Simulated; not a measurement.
# Four-centre ligand exchange

Start structure (CH$_{9}$NOSi, singlet), relaxed at PBE0-D4/def2-TZVP:

```
13
angstrom
Si -0.2360 -0.2777 -0.1869
H 0.9119 0.3737 -0.8767
O -1.5670 0.6692 -0.5097
C -1.5973 2.0171 -0.1298
H -0.0652 -0.2613 1.2925
H -0.6509 -1.5780 -0.7542
H 2.5407 -1.3705 0.7430
N 1.7984 -1.8659 0.2643
H -2.5521 2.4496 -0.4382
H -0.7918 2.5937 -0.6054
H -1.5038 2.1370 0.9584
H 2.1804 -2.2325 -0.5991
H 1.5325 -2.6542 0.8419
```

The step: CH₆OSi ([CH3][O][SiH3]) + NH₃ → CH₇NOSi ([CH3][O][SiH2][NH2]) + H₂; bonds formed: Si1–N8, H2–H7; bonds broken: Si1–H2, H7–N8. Computed with an electronic-structure code (basis: def2-TZVPP and def2-QZVPP); correlated methods freeze the cores. Extrapolation: Hartree–Fock as exp(−7.88 √X), correlation as X^−2.97. Energies below are by CCSD(T) at an estimated basis limit (MP2 extrapolated from triple and quadruple zeta, plus CCSD(T) − MP2 in triple zeta).

**Question.** What are the electronic barrier and the energy of the step, from the start structure to the end structure? (To be estimated.)

**Answer.** By the calculation: Barrier 182.9 kJ/mol; step energy -33.7 kJ/mol (downhill); reverse barrier, their difference, 216.5 kJ/mol. Barrier and step energy count from the start structure, the reverse barrier from the end structure.

The saddle point: One imaginary mode of 1353i cm⁻¹.
```csv
pair,start (Å),saddle (Å),end (Å)
Si1–N8,2.62,1.88,1.71
H2–H7,2.88,1.14,0.75
Si1–H2,1.49,1.88,4.65
H7–N8,1.01,1.21,2.89
```

Zero-point energy (harmonic, PBE0-D4): ZPE is 274.8 kJ/mol at the start and 264.6 kJ/mol at the saddle, so the barrier goes from 182.9 to 172.7 kJ/mol.

No T1 diagnostic of these runs exceeds 0.012.

Labels in which every atom is bracketed show which atoms are joined, not bond orders.

For scale, one of the runs: CCSD(T)/def2-TZVPP, 261 basis functions, launched by `dft run in.yaml --threads 4 --pin off --events-out ev --progress --plain --max-ram 9574MiB`. Hardware: 4 CPU threads of an Arm Neoverse V2, shared host. Wall time 2.6 min; peak host memory 6.2 GiB.
